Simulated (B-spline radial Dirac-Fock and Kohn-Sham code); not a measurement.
Scattering functions of U⁷⁵⁺

System: U⁷⁵⁺ in the configuration [Ne] 3s2 3p5.

Input file task.json (cfg lists n, l and occupation; rrms is the nuclear radius in fm):

```json
{"items": [{
  "Z": 92,
  "q": 75,
  "cfg": [[1, 0, 2], [2, 0, 2], [2, 1, 6], [3, 0, 2], [3, 1, 5]],
  "A": 238,
  "rrms": 5.8571,
  "do": ["scatter"],
  "s": [0.0, 0.05, 0.1, 0.15, 0.2, 0.25, 0.3, 0.35, 0.4, 0.45, 0.5, 0.6, 0.7, 0.8, 0.9, 1.0, 1.1, 1.2, 1.4, 1.6, 1.8, 2.0, 2.5, 3.0, 3.5, 4.0, 5.0, 6.0],
  "pz": [0, 0.1, 0.2, 0.3, 0.4, 0.5, 0.6, 0.8, 1.0, 1.2, 1.4, 1.6, 1.8, 2.0, 2.5, 3.0, 4.0, 5.0, 7.0, 10.0, 15.0, 20.0, 30.0, 40.0, 60.0, 100.0],
  "hv_scatter": [1000, 2000, 8047.8, 10000, 17479.3, 50000, 500000, 1000000]
}]}
```

Command: `python xray_run.py task.json out`

Model: Dirac-Fock orbitals of the configuration average with a finite nucleus. Program: a radial B-spline solver. f₀ is the Fourier transform of the spherical electron density, S the Waller-Hartree incoherent function, and s = sin θ/λ.

| s (Å⁻¹) | f₀ | S |
| --- | --- | --- |
| 0 | 17.000 | 0.000 |
| 0.05 | 16.997 | 0.004 |
| 0.1 | 16.986 | 0.016 |
| 0.15 | 16.969 | 0.036 |
| 0.2 | 16.945 | 0.063 |
| 0.25 | 16.915 | 0.099 |
| 0.3 | 16.878 | 0.141 |
| 0.35 | 16.834 | 0.192 |
| 0.4 | 16.784 | 0.250 |
| 0.45 | 16.727 | 0.314 |
| 0.5 | 16.664 | 0.386 |
| 0.6 | 16.520 | 0.549 |
| 0.7 | 16.352 | 0.738 |
| 0.8 | 16.162 | 0.948 |
| 0.9 | 15.951 | 1.179 |
| 1 | 15.720 | 1.428 |
| 1.1 | 15.472 | 1.692 |
| 1.2 | 15.209 | 1.968 |
| 1.4 | 14.641 | 2.548 |
| 1.6 | 14.031 | 3.150 |
| 1.8 | 13.395 | 3.756 |
| 2 | 12.747 | 4.354 |
| 2.5 | 11.155 | 5.755 |
| 3 | 9.720 | 6.971 |
| 3.5 | 8.523 | 7.997 |
| 4 | 7.576 | 8.858 |
| 5 | 6.283 | 10.211 |
| 6 | 5.437 | 11.255 |

f₀ starts at the number of electrons, 17, and has fallen to half at s ≈ 3.51 Å⁻¹. The sum of ⟨r²⟩ over the electrons is 0.1854 bohr².

Values without a named source are computed, but for edge energies of neutral atoms, which are taken from tables.
